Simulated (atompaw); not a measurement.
## Scattering properties, PAW (atompaw) potential for chromium (Cr)

atompaw 4.2.0.5 input, output lines left out:

```
Cr 24
GGA-PBESOL scalarrelativistic loggrid 1500 logderivrange -7 5 301
4 4 3 0 0 0
4 0 1
4 1 0
3 2 5
0 0 0
c
c
v
v
c
v
v
v
2
2.00 1.90 1.95 1.80
n
n
y
3.75
n
custom polynom vanderbiltortho sinc
3 1 ultrasoft
1.35
1.65
1.45
1.85
2.00
2.00
```

The phase is arctan(r·u′/u) with u = r·R(r), unwrapped; energies in Ry, scanned from -7 to 5 Ry. A pole is an energy at which the radial function vanishes at the test radius. The pseudo phase is shifted by a multiple of π to meet the all-electron one at the reference energy, and phase errors are pseudo minus all-electron; the curves can meet again beyond the range given. Levels narrower than the energy grid can be missing from the lists of poles.

| channel | radius (bohr) | reference energy (Ry) | poles, all-electron | poles, pseudo | unbroken range about the reference energy with phases within 0.05 rad | phase error 1 Ry above the reference energy (rad) |
| --- | --- | --- | --- | --- | --- | --- |
| s | 2.01 | -0.30 | -5.29 | -5.29 | the whole range | -0.002 |
| p | 2.01 | -0.07 | -3.11 | -3.11 | the whole range | +0.001 |
| d | 2.01 | -0.22 | 0.40 | 0.40 | the whole range | +0.003 |

Phases in the d channel:

```csv
E (Ry),all-electron,pseudo
-7.00,1.385,1.386
-6.76,1.382,1.383
-6.52,1.378,1.379
-6.28,1.375,1.376
-6.04,1.371,1.372
-5.80,1.367,1.368
-5.56,1.362,1.364
-5.32,1.358,1.359
-5.08,1.353,1.354
-4.84,1.347,1.349
-4.60,1.342,1.343
-4.36,1.335,1.337
-4.12,1.329,1.330
-3.88,1.321,1.323
-3.64,1.312,1.315
-3.40,1.303,1.305
-3.16,1.293,1.295
-2.92,1.281,1.283
-2.68,1.267,1.269
-2.44,1.250,1.253
-2.20,1.230,1.233
-1.96,1.206,1.209
-1.72,1.174,1.177
-1.48,1.132,1.135
-1.24,1.069,1.073
-1.00,0.969,0.973
-0.76,0.778,0.782
-0.52,0.322,0.325
-0.28,-0.602,-0.602
-0.04,-1.213,-1.213
0.20,-1.462,-1.460
0.44,-1.588,-1.586
0.68,-1.668,-1.666
0.92,-1.728,-1.725
1.16,-1.778,-1.775
1.40,-1.824,-1.821
1.64,-1.871,-1.867
1.88,-1.920,-1.917
2.12,-1.977,-1.974
2.36,-2.045,-2.042
2.60,-2.131,-2.127
2.84,-2.244,-2.241
3.08,-2.399,-2.396
3.32,-2.617,-2.615
3.56,-2.914,-2.913
3.80,-3.269,-3.269
4.04,-3.610,-3.609
4.28,-3.879,-3.876
4.52,-4.071,-4.067
4.76,-4.207,-4.202
5.00,-4.306,-4.299
```

Run time: the atompaw run behind this took 7 s of wall time on one thread (processor not recorded).
